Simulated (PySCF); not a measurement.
Predicted microwave data (PBE0/def2-SVPD in PySCF (dipole) on a GFN2-xTB geometry, gas phase) for one isomer of C5H9F3:

```
Rotational constants : A = 4585, B = 872.0, C = 857.4 MHz
Dipole components    : |μa| = 2.51 D, |μb| = 1.03 D, |μc| = 0.00 D
Inertial defect      : -100.35 u·Å²
κ                    : -0.99
```

Task: Which candidate fits, each taken in the one conformer that was computed?
A. `[CH3:1][C:2]([CH3:3])([CH2:4][F:5])[CH:6]([F:7])[F:8]` with C1–C2–C4–F5 180°, C1–C2–C6–F7 -56°
B. `[CH3:1][CH2:2][C@H:3]([CH3:4])[C:5]([F:6])([F:7])[F:8]` with C1–C2–C3–C4 -67°
C. `[CH3:1][CH2:2][CH2:3][CH2:4][C:5]([F:6])([F:7])[F:8]` with C1–C2–C3–C4 -179°, C2–C3–C4–C5 180°

Result: C. It is CCCCC(F)(F)F, a near-prolate asymmetric top, point group Cs. The candidates at the same level (rigid rotor, commonest isotopes):

| SMILES | A (MHz) | B (MHz) | C (MHz) | μa (D) | μb (D) | μc (D) | Δ (u·Å²) | point group | rotor |
| --- | --- | --- | --- | --- | --- | --- | --- | --- | --- |
| CC(C)(CF)C(F)F | 2459 | 1645 | 1439 | 1.13 | 1.58 | 0.86 | -161.44 | C1 | asymmetric top |
| CC[C@H](C)C(F)(F)F | 3130 | 1413 | 1220 | 2.49 | 0.68 | 0.38 | -104.86 | C1 | asymmetric top |
| CCCCC(F)(F)F | 4585 | 872.0 | 857.4 | 2.51 | 1.03 | 0.00 | -100.35 | Cs | near-prolate asymmetric top |

`CC(C)(CF)C(F)F` has B 89 % too high; `CC[C@H](C)C(F)(F)F` has B 62 % too high. In the right answer the mirror of this Cs structure is the ab plane, so μc vanishes by symmetry. No structure here is proved a minimum.

Timing: 3 timed runs behind this (TDDFT PBE0/def2-SVPD; inputs of 17 atoms) needed 63 to 76 s of wall time each, on one thread (processor not recorded).
